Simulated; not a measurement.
The numbers below are computed, except where a source is named.
All-electron atom: Nb4+ in [Ar] 3d10 4p6 4d1 4f2 (not the ground configuration).

Code: a radial shooting solver on a logarithmic mesh with Libxc functionals. Model: Dirac Kohn-Sham, LDA (Slater exchange, Perdew-Zunger correlation), spin-unpolarised, spherical densities, finite nucleus; open shells fill j = l - 1/2 first; Fermi nuclear charge, rms radius 4.324 fm.

Energy parts (hartree):
total: -3806.33736
kinetic: 3938.84424
electron-nucleus: -9111.46503
Hartree: 1478.68314
exchange-correlation: -112.39971

Orbitals (lengths in bohr, moments of r in powers of bohr; r(90%) holds 90 % of the orbital's charge):
orbital  occ.  eigenvalue (hartree)  r(90%)   <1/r>  small-component weight
1s1/2       2             -692.4377  0.0647   42.35                2.23e-02
2s1/2       2             -99.02121   0.244   9.614                4.55e-03
2p1/2       2             -91.15174   0.220   9.597                4.56e-03
2p3/2       4             -87.63688   0.226   9.161                4.41e-03
3s1/2       2             -18.52489   0.656   3.276                1.20e-03
3p1/2       2             -15.55877   0.663   3.178                1.15e-03
3p3/2       4             -14.98592   0.679   3.072                1.11e-03
3d3/2       4              -9.72904   0.687   2.882                1.00e-03
3d5/2       6              -9.62183   0.692   2.855                9.89e-04
4s1/2       0              -4.29084    1.60   1.242                2.95e-04
4p1/2       2              -3.41232    1.74   1.141                2.58e-04
4p3/2       4              -3.31835    1.77   1.113                2.50e-04
4d3/2       1              -1.96831    2.22  0.8933                1.72e-04
4d5/2       0              -1.95584    2.23  0.8875                1.70e-04
5p1/2       0              -1.22492    3.87  0.4872                7.06e-05
5p3/2       0              -1.20437    3.93  0.4787                6.90e-05
4f5/2       2              -0.83998    3.85  0.4896                5.32e-05
4f7/2       0              -0.83968    3.85  0.4892                5.32e-05
5d3/2       0              -0.82760    4.96  0.3847                4.98e-05
5d5/2       0              -0.82467    4.98  0.3833                4.95e-05
5f5/2       0              -0.47386    7.42  0.2741                2.68e-05
5f7/2       0              -0.47371    7.42  0.2740                2.68e-05

The highest occupied level is 4f5/2 at -22.857 eV. The configuration is held as typed, so some empty levels lie below it. The electron density at the nucleus is 8.19e+04 e/bohr^3. The density falls to 0.001 e/bohr^3 at r = 4.06 bohr. Summed over all electrons, <r^2> = 30.98 bohr^2, which gives a Langevin (diamagnetic) susceptibility term of -24.5 x 10^-6 cm^3/mol.

The calculation behind this needed 0.11 s of wall time on one thread (processor not recorded).
